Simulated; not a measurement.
hafnium atom (Hf), triplet (core potentials on Hf).

The input:
Input:
```yaml
crystal:
  periodic: [false, false, false]
  atoms:
    - {symbol: Hf, position_ang: [0.00000000, 0.00000000, 0.00000000]}
basis:
  gaussian:
    orbitals: def2-SVPD
hamiltonian:
  xc: blyp
magnetization: {spin_polarized: true, initial_magnetization: 2}
accuracy: high
```

Problem. What does this run give for the number of basis functions, total energy, <S^2>?

Solution. 
```json
{
 "number_of_basis_functions": "35",
 "total_energy": "-47.8401 Eh",
 "<S^2>": "2.002"
}
```
